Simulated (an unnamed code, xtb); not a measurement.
## CH3NO4Ti: which of two structures lies lower

Structure a: a singlet given by its coordinates. Structure b: a singlet given by its coordinates. Both are isolated molecules in the gas phase, relaxed with PBE0-D4/def2-SVP.

a (Å):

```xyz
10

C     1.1472   -2.2525    1.0076
N     0.6520   -1.2609    0.5369
O     1.6283   -3.2167    1.4651
O    -1.1783   -0.1321   -1.5544
O    -1.0702    1.1435    1.0367
O     1.1600    1.3825   -0.7856
Ti   -0.1234    0.3119   -0.2052
H    -2.1340   -0.1447   -1.6623
H    -0.9299    1.9548    1.5339
H     1.4639    1.6245   -1.6655
```

Close contacts (Å): C1–N2 1.20, C1–O3 1.17, N2–Ti7 1.90, O4–Ti7 1.77, O5–Ti7 1.77, O6–Ti7 1.77, O4–H8 0.96, O5–H9 0.96, O6–H10 0.96, Ti7–H8 2.52, Ti7–H9 2.52, Ti7–H10 2.52.

b (Å):

```xyz
10

C     1.2185   -1.8712    1.2931
N     0.6171   -0.9707    0.7633
O     1.7929   -2.7453    1.8171
O    -1.2657   -0.2709   -1.4403
O    -1.0144    1.5255    0.8405
O     1.0946    1.3599   -1.1108
Ti   -0.1573    0.4364   -0.2562
H    -2.2117   -0.2284   -1.6049
H    -1.3928    1.4393    1.7201
H     1.4019    1.2742   -2.0188
```

Close contacts (Å): C1–N2 1.21, C1–O3 1.17, N2–Ti7 1.90, O4–Ti7 1.77, O5–Ti7 1.77, O6–Ti7 1.77, O4–H8 0.96, O5–H9 0.96, O6–H10 0.96, Ti7–H8 2.55, Ti7–H9 2.54, Ti7–H10 2.50.

Task: Which of the two would you expect CCSD(T)/def2-SVP + ΔMP2/def2-TZVPP electronic energies to favour?

Result: CCSD(T)/def2-SVP + ΔMP2/def2-TZVPP gives E(b) − E(a) = +0.034 eV, slightly favouring structure a, which is too small a margin to settle the true order.

How the difference moves with the method:

| level | geometry | E(b) − E(a) (eV) | departure from the last row (eV) | job, with rough time for the two |
| --- | --- | --- | --- | --- |
| PBE0-D4/def2-SVP | PBE0-D4/def2-SVP | +0.041 | +0.007 | optimisation, 82 s |
| HF/def2-SVP | PBE0-D4/def2-SVP | +0.043 | +0.009 | part of the CCSD(T) run |
| MP2/def2-SVP | PBE0-D4/def2-SVP | +0.045 | +0.011 | part of the CCSD(T) run |
| CCSD(T)/def2-SVP | PBE0-D4/def2-SVP | +0.045 | +0.011 | single point |
| CCSD(T)/def2-SVP + ΔMP2/def2-TZVPP | PBE0-D4/def2-SVP | +0.034 |  | single point, 2 min |

The largest departure from CCSD(T)/def2-SVP + ΔMP2/def2-TZVPP is that of MP2/def2-SVP, 0.011 eV. Levels run at GFN2-xTB geometries aren't shown. The last row adds to CCSD(T) the change of the MP2 difference between the two basis sets, here −0.011 eV.

With thermal terms from frequencies at re-optimised GFN2-xTB minima (ideal gas, soft modes damped towards free rotors, one conformer each, 298.15 K, 1 atm): on the last row, ΔE + ΔZPE = +0.035, ΔH = +0.034, ΔG = +0.012 eV.

The T1 diagnostic of structures a and b is large, so the coupled-cluster value is less sure. The correlated steps freeze 11 core orbitals. Programs: unnamed code, xtb 6.7.1; the last row on 2 threads of Intel(R) Xeon(R) Platinum 8488C (Sapphire Rapids) on a shared host.
